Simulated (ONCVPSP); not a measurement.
## What one change does to a pseudopotential (neptunium (Np), ONCV)

neptunium, optimised norm-conserving Vanderbilt (ONCV), made with ONCVPSP 4.0.1 (PBEsol, scalar-relativistic). Core [Xe] 4f14 5d10, reference 5f4 6s2 6p6 6d1 7s2. Waves: 6s+7s: rc 2.50 bohr, ncon 4, nbas 7, qcut 4.4 1/bohr, 2 projectors; 6p: rc 3.05 bohr, ncon 5, nbas 8, qcut 4.7 1/bohr, 2 projectors, debl 0.5 Ha; 6d: rc 3.95 bohr, ncon 5, nbas 9, qcut 3.4 1/bohr, 3 projectors, debl 3.4 Ha; 5f: rc 1.95 bohr, ncon 4, nbas 9, qcut 9.6 1/bohr, 2 projectors, debl 0.6 Ha. Local part: polynomial inside 1.50 bohr (lpopt 5, dvloc0 0 Ha). Core correction: polynomial model core, fcfact 0.3.

In the p channel the program set the typed energies aside and used -0.882, 0.250 Ha.

All-electron outer shells of the reference configuration (PBEsol, scalar-relativistic, ld1.x):

| shell | level (eV) | outermost node (bohr) | outermost maximum (bohr) |
| --- | --- | --- | --- |
| 5d | -104.61 | 0.42 | 0.78 |
| 6s | -50.01 | 0.76 | 1.32 |
| 6p | -24.01 | 0.87 | 1.58 |
| 7s | -4.34 | 1.71 | 3.42 |
| 5f | -4.29 | 0.43 | 1.02 |
| 6d | -2.29 | 1.05 | 2.35 |

Change: all radii but the core radius scaled by about 0.86 (s 2.16, p 2.62, d 3.40, f 1.68 bohr); local potential polynomial inside 1.30 bohr (lpopt 5, dvloc0 0 Ha).

Cutoffs: the cutoffs (Ha) at which the residual kinetic energy of the hardest occupied pseudo-wave falls to 1 and 0.1 mHa per electron; they do not see the model core or the augmentation charge, which bear on the density cutoff. Errors are all-electron minus pseudo energies relative to the spin-unpolarised reference configuration.

Question: How do hardness, ghosts and transferability respond?

Answer: The potential gets harder (34 Ha and 38 Ha → 38 Ha and 42 Ha); both files keep a bound ghost (s); the lowest positive-energy flag moves from p at 64.0 eV to p at 25.0 eV; of the 3 tests that both files solve, the error grows in 0 and shrinks in 3 by more than 15 % and 0.3 meV (median size 22.4 → 4.4 meV). A smaller radius makes the pseudo-wave follow the all-electron one further in, where it bends more sharply, so more plane waves are needed. Less of the atom is replaced, so other configurations are described better.

| quantity | base | changed |
| --- | --- | --- |
| cutoff, loose | 34 Ha | 38 Ha |
| cutoff, tight | 38 Ha | 42 Ha |
| loose cutoff by channel | s 7.1 Ha, p 4.9 Ha, d 4.3 Ha, f 34 Ha | s 9.2 Ha, p 8.5 Ha, d 4.7 Ha, f 38 Ha |
| bound ghosts | s | s |
| GHOST(+) flags under 300 eV | p at 64.0 eV, d at 192.9 eV, d at 200.7 eV | p at 25.0 eV, d at 229.7 eV |
| tests with a reliable result | 3 of 4 | 3 of 4 |
| error for 5f4 6s2 6p6 6d1 7s1, meV [ΔE 6.86 eV] | -22 | -4.4 |
| error for 5f4 6s2 6p6 6d1 7s0, meV [ΔE 19.09 eV] | -118 | -13 |
| error for 5f4 6s2 6p6 6d1.5 7s1.5, meV [ΔE 1.04 eV] | -3.4 | -2.7 |
| rms error of d²Exc/dni dnj with the model core, mHa | 1.40 | 1.08 |

 A true bound ghost makes a file unfit for plane-wave use even where its test errors are small: the radial tests pick states by their node count and pass the ghost by.

Time and hardware: of two timed runs behind this, the shorter needed 6.6 s of wall time and the longer 7.4 s, on one thread (processor not recorded).
